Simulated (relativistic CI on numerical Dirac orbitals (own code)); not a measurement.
**Energy levels of Mt¹⁰⁴⁺**

Method of calculation: Dirac-Coulomb-Breit CI, orbitals from a KLI potential per configuration, model QED (radiative potential, 1s self-energy scaled to tabulated hydrogen-like ionisation energies), unscaled Slater integrals (own radial code, finite nucleus).

Configuration list (outside the closed core 1s2): 2s2 2p, 2s 2p2, 2p3, 2s2 3s, 2s2 3p, 2s2 3d, 2p2 3s, 2p2 3p, 2s 2p 3s, 2p2 3d, 2s 2p 3p, 2s2 4s, 2s2 4p, 2s 2p 3d, 2s2 4d, 2s2 4f. Levels of other configurations are missing.

The lowest level is 2s2 2p 2P°_1/2, with 100 % of that term; Hund's rules for 2s2 2p give 2P° with J = 1/2, in agreement.

```tsv
No.	Configuration	Term	J	E (eV)	%	Next component (%)	jj configuration (%)
1	2s2 2p	2P°	1/2	0.0	100		2p1/2 (100)
2	2s 2p2	4P	1/2	525.9	46	33 2S	2s 2p1/2^2 (100)
3	2s2 2p	2P°	3/2	9838.0	99	1 2p3 2P°	2p3/2 (99)
4	2s 2p2	4P	3/2	10186.0	89	7 2D	2s 2p1/2 2p3/2 (100)
5	2s 2p2	2D	5/2	10222.4	66	34 4P	2s 2p1/2 2p3/2 (100)
6	2s 2p2	2D	3/2	10368.3	60	40 2P	2s 2p1/2 2p3/2 (100)
7	2s 2p2	2P	1/2	10373.6	67	33 4P	2s 2p1/2 2p3/2 (100)
8	2p3	2P°	3/2	10896.2	49	27 2D°	2p3/2 (99)
9	2s 2p2	4P	5/2	20055.2	66	34 2D	2s 2p3/2^2 (100)
10	2s 2p2	2S	1/2	20253.2	67	22 4P	2s 2p3/2^2 (100)
11	2s 2p2	2P	3/2	20255.7	56	33 2D	2s 2p3/2^2 (100)
12	2p3	4S°	3/2	20635.2	56	44 2D°	2p1/2 2p3/2^2 (100)
13	2p3	2D°	5/2	20647.9	100		2p1/2 2p3/2^2 (100)
14	2p3	2P°	1/2	20761.5	100		2p1/2 2p3/2^2 (100)
15	2s2 3s	2S	1/2	28592.9	98	1 2p2 3s 4P	3s (98)
16	2s2 3p	2P°	1/2	28748.6	96	2 2s 2p 3s 2P°	3p1/2 (96)
17	2s 2p 3s	4P°	1/2	28922.0	87	12 2P°	2s 2p1/2 3s (99)
18	2s 2p 3s	4P°	3/2	28952.6	56	44 2P°	2s 2p1/2 3s (100)
19	2s 2p 3s	2P°	1/2	29031.1	96	2 2s2 3p 2P°	2s 2p1/2 3s (98)
20	2s 2p 3p	4D	1/2	29046.5	73	22 2P	2s 2p1/2 3p1/2 (100)
21	2s 2p 3p	4D	3/2	29074.4	38	36 2D	2s 2p1/2 3p1/2 (100)
22	2s 2p 3p	4P	1/2	29194.7	44	32 2S	2s 2p1/2 3p1/2 (99)
23	2p2 3s	4P	1/2	29531.8	44	32 2S	2p1/2^2 3s (98)
24	2p2 3p	2P°	1/2	29639.0	47	37 4D°	2p1/2^2 3p1/2 (98)
25	2p3	2P°	3/2	30584.5	50	28 2D°	2p3/2^3 (100)
26	2s2 3p	2P°	3/2	31658.7	98	1 2p2 3p 2P°	3p3/2 (98)
27	2s2 3d	2D	3/2	31739.7	98	1 2p2 3d 2D	3d3/2 (98)
28	2s 2p 3p	4P	3/2	31985.9	33	26 4D	2s 2p1/2 3p3/2 (100)
29	2s 2p 3p	2D	5/2	32019.0	43	40 4D	2s 2p1/2 3p3/2 (100)
30	2s 2p 3p	2D	3/2	32031.8	43	26 2P	2s 2p1/2 3p3/2 (100)
```

Energies count from the lowest computed level; ° marks odd parity. Filled j subshells are mostly left out of the jj labels.

The mean weight of the leading LS term, summed over parents, in these 30 levels is 69 %, and that of the leading jj configuration (from the same eigenvectors) 99 %, so jj coupling describes them better and the LS labels are nominal.

At this charge energies of transitions that change n are usually good to better than 1 %, and those within a shell (Δn = 0) to a few per cent.

LS names give the leading component of a level, which can be under half, so a name can repeat, a term be missing and a line seem to break the LS rules.

The calculation behind this needed 0.64 s on one thread (processor not recorded).
